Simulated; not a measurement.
The gradient vanishes at this geometry of C2H10OSi2.

```xyz
15

O     -3.0011    -0.3136     0.6112
Si    -1.6299     0.0801    -0.2219
C     -0.2211    -0.1283     0.9881
C      1.1111     0.5169     0.5852
Si     1.9688    -0.2420    -0.9066
H     -3.8158    -0.3947     0.1148
H     -1.4864    -0.7974    -1.4189
H     -1.6806     1.4910    -0.7069
H     -0.5768     0.2984     1.9339
H     -0.0919    -1.1999     1.1767
H      0.9740     1.5851     0.3814
H      1.8208     0.4640     1.4187
H      2.1552    -1.7058    -0.7075
H      1.1705    -0.0416    -2.1469
H      3.3030     0.3876    -1.1013
```
Charge 0, spin multiplicity 1.

### Question
A frequency calculation with PBE0/def2-TZVP, restricted as run follows. What does it show?

### Answer
Minimum. Vibrational wavenumbers (cm⁻¹): 44, 69, 139, 179, 187, 193 (the lowest ones).
